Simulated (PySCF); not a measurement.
PySCF input (TPSS/def2-TZVPD):

```python
from pyscf import gto, scf, dft

mol = gto.M(
    atom='''
    Al   -0.15526539   -0.72569440   -0.28210757
    C     0.39017292    1.03799155    0.41475884
    H    -0.08535335    1.20433579    1.38767278
    H     0.02484031    1.82089132   -0.25900463
    H     1.46645436    1.16248934    0.53339726
    H    -1.72852874   -0.98163855   -0.48322008
    ''',
    basis='def2-tzvpd',
    charge=0,
    spin=1,
    verbose=4,
)

mf = dft.UKS(mol, xc='tpss').density_fit(auxbasis='def2-universal-jkfit')
mf.grids.level = 3
mf.conv_tol = 1e-9
mf.max_cycle = 100
mf.max_memory = 1500
mf.kernel()
if not mf.converged:
    mf = mf.newton()
    mf.kernel(mf.make_rdm1())
for _ in range(2):
    mo, _, stable, _ = mf.stability(return_status=True)
    if stable:
        break
    mf.kernel(mf.make_rdm1(mo, mf.mo_occ))
mf.analyze()
```

Part of the output, from the last SCF cycle to MO #104 (the remaining orbitals, populations and dipole follow it):

```
Extra cycle  E= -282.94170703334  delta_E= -8.58e-12  |g|= 3.76e-06  |ddm|= 1.65e-05
converged SCF energy = -282.94170703334  <S^2> = 0.75163292  2S+1 = 2.0016323
uhf_internal: lowest eigs of H = [0.30453554 0.30812668 0.32381068]
<class 'pyscf.df.df_jk.DFUKS'> wavefunction is stable in the internal stability analysis
**** SCF Summaries ****
Total Energy =                        -282.941707033339981
Nuclear Repulsion Energy =              44.311323707523051
One-electron Energy =                 -478.552768078689667
Two-electron Energy =                  151.299737337826627
Two-electron Coulomb Energy =          176.882971263801267
DFT Exchange-Correlation Energy =      -25.583233925974650
HOMO-LUMO gap [eV] =                     1.518738260581322
**** MO energy ****
                             alpha | beta                alpha | beta
MO #1   energy= -55.6163716387187  | -55.6142602477875  occ= 1 | 1
MO #2   energy= -9.96458769926671  | -9.96283391535795  occ= 1 | 1
MO #3   energy= -3.9819003138854   | -3.97921056107137  occ= 1 | 1
MO #4   energy= -2.55608513496816  | -2.55407293970068  occ= 1 | 1
MO #5   energy= -2.55032599784323  | -2.54467390123617  occ= 1 | 1
MO #6   energy= -2.54545374159274  | -2.54366716916955  occ= 1 | 1
MO #7   energy= -0.631930387113783 | -0.628646718569147 occ= 1 | 1
MO #8   energy= -0.36375172275179  | -0.360766661463769 occ= 1 | 1
MO #9   energy= -0.360892263511582 | -0.359601084604841 occ= 1 | 1
MO #10  energy= -0.351079317721101 | -0.335890457044499 occ= 1 | 1
MO #11  energy= -0.261701620528726 | -0.251398016652171 occ= 1 | 1
MO #12  energy= -0.163993449081946 | -0.108180846979831 occ= 1 | 0
MO #13  energy= -0.0842218450122054 | -0.0621962835467471 occ= 0 | 0
MO #14  energy= -0.00978329663476174 | -0.00303771122053575 occ= 0 | 0
MO #15  energy= 0.0142006132708137 | 0.0273822048087437 occ= 0 | 0
MO #16  energy= 0.0314610469525674 | 0.0466906394246442 occ= 0 | 0
MO #17  energy= 0.045021767597885  | 0.0529449507145573 occ= 0 | 0
MO #18  energy= 0.0540335174150048 | 0.0609341487105316 occ= 0 | 0
MO #19  energy= 0.0597776381626413 | 0.0685076250294937 occ= 0 | 0
MO #20  energy= 0.0657968452503657 | 0.0700695860533443 occ= 0 | 0
MO #21  energy= 0.0705866945273452 | 0.0780015226785086 occ= 0 | 0
MO #22  energy= 0.0850041090858556 | 0.0968947740926079 occ= 0 | 0
MO #23  energy= 0.0908435989648788 | 0.103723348669989  occ= 0 | 0
MO #24  energy= 0.118697949936756  | 0.129420355343001  occ= 0 | 0
MO #25  energy= 0.131440326193347  | 0.140453338986321  occ= 0 | 0
MO #26  energy= 0.145650814365939  | 0.151235133450566  occ= 0 | 0
MO #27  energy= 0.158652044108287  | 0.162091556652203  occ= 0 | 0
MO #28  energy= 0.160768947831352  | 0.17259869050401   occ= 0 | 0
MO #29  energy= 0.163245117199876  | 0.174552017882609  occ= 0 | 0
MO #30  energy= 0.190963857205336  | 0.205658340465735  occ= 0 | 0
MO #31  energy= 0.206883294875511  | 0.221564435832362  occ= 0 | 0
MO #32  energy= 0.214506879134754  | 0.227826596093447  occ= 0 | 0
MO #33  energy= 0.233458829949433  | 0.240448797628804  occ= 0 | 0
MO #34  energy= 0.237101578492584  | 0.244714274460229  occ= 0 | 0
MO #35  energy= 0.264016804457991  | 0.267875819479851  occ= 0 | 0
MO #36  energy= 0.267483312852361  | 0.27252364197513   occ= 0 | 0
MO #37  energy= 0.270017667371035  | 0.27611621587153   occ= 0 | 0
MO #38  energy= 0.27665439867258   | 0.279665958227401  occ= 0 | 0
MO #39  energy= 0.279280374289764  | 0.285424616932722  occ= 0 | 0
MO #40  energy= 0.287010928921065  | 0.297422208465732  occ= 0 | 0
MO #41  energy= 0.310583718895614  | 0.313795919769157  occ= 0 | 0
MO #42  energy= 0.325399497284981  | 0.332808690068471  occ= 0 | 0
MO #43  energy= 0.339583427509231  | 0.344475876955931  occ= 0 | 0
MO #44  energy= 0.354854038925229  | 0.361879889911186  occ= 0 | 0
MO #45  energy= 0.374479951099385  | 0.378678018441396  occ= 0 | 0
MO #46  energy= 0.379491667344765  | 0.383603074600905  occ= 0 | 0
MO #47  energy= 0.388710148555638  | 0.393701552822226  occ= 0 | 0
MO #48  energy= 0.425832385241574  | 0.436380687294921  occ= 0 | 0
MO #49  energy= 0.464072048494844  | 0.467336256975349  occ= 0 | 0
MO #50  energy= 0.46960539584716   | 0.472711504100704  occ= 0 | 0
MO #51  energy= 0.474022810586749  | 0.483954334024619  occ= 0 | 0
MO #52  energy= 0.522102486689128  | 0.528122024159602  occ= 0 | 0
MO #53  energy= 0.525776163273113  | 0.532764905219651  occ= 0 | 0
MO #54  energy= 0.563360666254341  | 0.569272462982804  occ= 0 | 0
MO #55  energy= 0.575950967369268  | 0.584443659852963  occ= 0 | 0
MO #56  energy= 0.64776174334267   | 0.652065541243896  occ= 0 | 0
MO #57  energy= 0.681640432121987  | 0.68495552102866   occ= 0 | 0
MO #58  energy= 0.684531598799089  | 0.688597217970307  occ= 0 | 0
MO #59  energy= 0.689463681546996  | 0.693188013312242  occ= 0 | 0
MO #60  energy= 0.735610007038124  | 0.741260128146278  occ= 0 | 0
MO #61  energy= 0.753597699095695  | 0.759413457353881  occ= 0 | 0
MO #62  energy= 0.767186668973063  | 0.771701822877456  occ= 0 | 0
MO #63  energy= 0.778866211001952  | 0.782402478280167  occ= 0 | 0
MO #64  energy= 0.817425534349668  | 0.832040059141453  occ= 0 | 0
MO #65  energy= 0.82334241934829   | 0.839092154538607  occ= 0 | 0
MO #66  energy= 0.857031310051852  | 0.875548169220211  occ= 0 | 0
MO #67  energy= 0.860207170266212  | 0.880044877852868  occ= 0 | 0
MO #68  energy= 0.885886200626121  | 0.896036912506045  occ= 0 | 0
MO #69  energy= 0.932728254252165  | 0.9475811049019    occ= 0 | 0
MO #70  energy= 0.965334259891687  | 0.974781220921326  occ= 0 | 0
MO #71  energy= 1.05269455669382   | 1.06053898083349   occ= 0 | 0
MO #72  energy= 1.05714792000771   | 1.06893753967803   occ= 0 | 0
MO #73  energy= 1.11308191013425   | 1.12226601281742   occ= 0 | 0
MO #74  energy= 1.12843150389717   | 1.13347107660612   occ= 0 | 0
MO #75  energy= 1.1731540621594    | 1.17487135466264   occ= 0 | 0
MO #76  energy= 1.2075968102994    | 1.21379367652473   occ= 0 | 0
MO #77  energy= 1.6061417231979    | 1.60828487704127   occ= 0 | 0
MO #78  energy= 1.70863997047735   | 1.71237520577967   occ= 0 | 0
MO #79  energy= 1.73398313450016   | 1.73874019753426   occ= 0 | 0
MO #80  energy= 1.75011343989944   | 1.75276909891325   occ= 0 | 0
MO #81  energy= 1.83183808550929   | 1.85475599593507   occ= 0 | 0
MO #82  energy= 1.86603455485518   | 1.88126580389456   occ= 0 | 0
MO #83  energy= 1.93318101716593   | 1.93922624212681   occ= 0 | 0
MO #84  energy= 1.94142575729492   | 1.9471237632622    occ= 0 | 0
MO #85  energy= 2.03109250158783   | 2.04162038482777   occ= 0 | 0
MO #86  energy= 2.09427479857447   | 2.09906466820484   occ= 0 | 0
MO #87  energy= 2.10139083956523   | 2.10568678071416   occ= 0 | 0
MO #88  energy= 2.12198537005978   | 2.1264462743905    occ= 0 | 0
MO #89  energy= 2.17333083904547   | 2.18231078800293   occ= 0 | 0
MO #90  energy= 2.29337302536286   | 2.30567368562227   occ= 0 | 0
MO #91  energy= 2.36486363316066   | 2.36890272386806   occ= 0 | 0
MO #92  energy= 2.39501028810241   | 2.40210935348214   occ= 0 | 0
MO #93  energy= 2.49185012189406   | 2.49479585273797   occ= 0 | 0
MO #94  energy= 2.50041582326062   | 2.50885460131588   occ= 0 | 0
MO #95  energy= 2.52031505807757   | 2.52619369717509   occ= 0 | 0
MO #96  energy= 2.66697007173575   | 2.67182093413654   occ= 0 | 0
MO #97  energy= 2.68129275430931   | 2.68479274808374   occ= 0 | 0
MO #98  energy= 2.91335141433672   | 2.92106948584598   occ= 0 | 0
MO #99  energy= 2.91622291169554   | 2.9502964660294    occ= 0 | 0
MO #100 energy= 3.15903074480162   | 3.16589742993541   occ= 0 | 0
MO #101 energy= 3.16471726149353   | 3.1699246578699    occ= 0 | 0
MO #102 energy= 3.19948203365734   | 3.20475973548967   occ= 0 | 0
MO #103 energy= 3.27014045493212   | 3.27583709288246   occ= 0 | 0
MO #104 energy= 3.30539379857094   | 3.31066565657161   occ= 0 | 0
```
